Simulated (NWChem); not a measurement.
System: C$_{2}$H$_{3}$FO$_{2}$Si; SMILES O1C(=O)[C@H](F)[SiH2]1

```xyz
9

O     -1.1984     1.7316    -0.1102
C     -0.6890     0.6766     0.0729
O     -1.2990    -0.5438    -0.0261
Si     0.1738    -1.4486    -0.0827
C      0.7604     0.2915     0.4268
F      1.7269     1.0066    -0.1928
H      0.5075    -1.9095    -1.4529
H      0.1918    -2.5497     0.9125
H      0.8754     0.3692     1.5250
```
Atoms are numbered in this order, from 1.

All runs: NWChem. Geometry: optimised at PBE0/def2-SVP. Total energies compare along this basis series because the functional is fixed.

```csv
level,basis functions,energy (Ha),highest occupied level (eV),orbital gap (eV),dipole (D),relative time
PBE/def2-SVP,103,-616.9719,-6.50,4.98,3.73,1
PBE/def2-SVPD,157,-617.0036,-6.86,4.89,4.16,3
PBE/def2-TZVP,210,-617.4668,-6.72,4.85,3.95,4
PBE/def2-TZVPP,239,-617.4676,-6.72,4.84,3.95,6
```

Times are rough ratios from one shared machine.
